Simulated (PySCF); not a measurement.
A species of formula C6H10N2 has this rotational fingerprint, computed with PBE0/pcSseg-1 in PySCF (dipole) on a GFN2-xTB geometry, gas phase:

* Rotational constants: A = 4664, B = 1441, C = 1185 MHz
* Dipole components: |μa| = 2.10 D, |μb| = 1.44 D, |μc| = 0.53 D
* Inertial defect: -32.59 u·Å²
* κ: -0.85

**Question.** Which candidate fits, each taken in the one conformer that was computed?
A. `[N:1]#[C:2][CH:3]1[CH2:4][CH2:5][NH:6][CH2:7][CH2:8]1` with C2–C3–C4–C5 -177°, C3–C4–C5–N6 56°, C4–C5–N6–C7 -56°, C5–N6–C7–C8 56°
B. `[CH2:1]=[CH:2][N:3]1[CH2:4][C@H:5]([CH3:6])[CH:7]=[N:8]1` with C1–C2–N3–C4 0°
C. `[H]/[N:3]=[C:2](\[CH3:1])[CH2:4][CH2:5][CH2:6][C:7]#[N:8]` with C1–C2–C4–C5 -177°, C2–C4–C5–C6 67°, C4–C5–C6–C7 58°
D. `[CH3:1][CH:2]([CH3:3])[n:4]1[cH:5][cH:6][n:7][cH:8]1` with C1–C2–N4–C5 62°

**Answer.** B. It is C=CN1C[C@H](C)C=N1, an asymmetric top, point group C1. The candidates at the same level (rigid rotor, commonest isotopes):

| SMILES | A (MHz) | B (MHz) | C (MHz) | μa (D) | μb (D) | μc (D) | Δ (u·Å²) | point group | rotor |
| --- | --- | --- | --- | --- | --- | --- | --- | --- | --- |
| C=CN1C[C@H](C)C=N1 | 4664 | 1441 | 1185 | 2.10 | 1.44 | 0.53 | -32.59 | C1 | asymmetric top |
| [H]/N=C(\C)CCCC#N | 3384 | 1231 | 1109 | 3.65 | 1.46 | 0.63 | -104.11 | C1 | asymmetric top |
| CC(C)n1ccnc1 | 4476 | 1431 | 1414 | 4.34 | 0.48 | 0.00 | -108.63 | Cs | near-prolate asymmetric top |
| N#CC1CCNCC1 | 4474 | 1429 | 1163 | 3.21 | 0.00 | 0.30 | -32.35 | Cs | asymmetric top |

`N#CC1CCNCC1` has A 4 % too low; `[H]/N=C(\C)CCCC#N` has A 27 % too low; `CC(C)n1ccnc1` has C 19 % too high. No structure here is proved a minimum.

Run times: 4 timed runs behind this (PBE0/pcSseg-1 NMR shielding; inputs of 18 atoms) took 35 to 72 s of wall time each, on one thread of various Arm Neoverse and Intel Xeon processors (where recorded). Some hosts were shared with other jobs, which can slow a run.
